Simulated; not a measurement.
The gradient vanishes at this geometry of [H3O4Si]−.

```xyz
8

O     -0.7386     2.0699     0.0000
Si    -0.3007     0.5528     0.0000
O      0.1650    -1.1863     0.0000
O     -1.9152    -0.1304     0.0000
O      1.4420     0.9397     0.0000
H      1.1243    -1.3305     0.0000
H     -1.8368    -1.1012     0.0000
H      2.0601     0.1860     0.0000
```
Charge -1, spin multiplicity 1.

### Question
A frequency calculation with PBE/def2-TZVPD, restricted follows. What does it show?

### Answer
First-order saddle, 238i cm⁻¹. Vibrational wavenumbers (cm⁻¹): 238i, 39, 354, 414, 424, 448, 470, 510, 571, 596, 685, 816 (the lowest ones). The lowest imaginary mode moves mainly H8, H6. Stepping along it and relaxing lowers the energy by 58.9 kcal/mol: the bonds are kept (that point against this one: O–Si 1.58/1.71 against 1.58/1.75/1.79/1.80 Å; sorted bond angles differing by up to 63°), and the point group is then C3 (minimum).
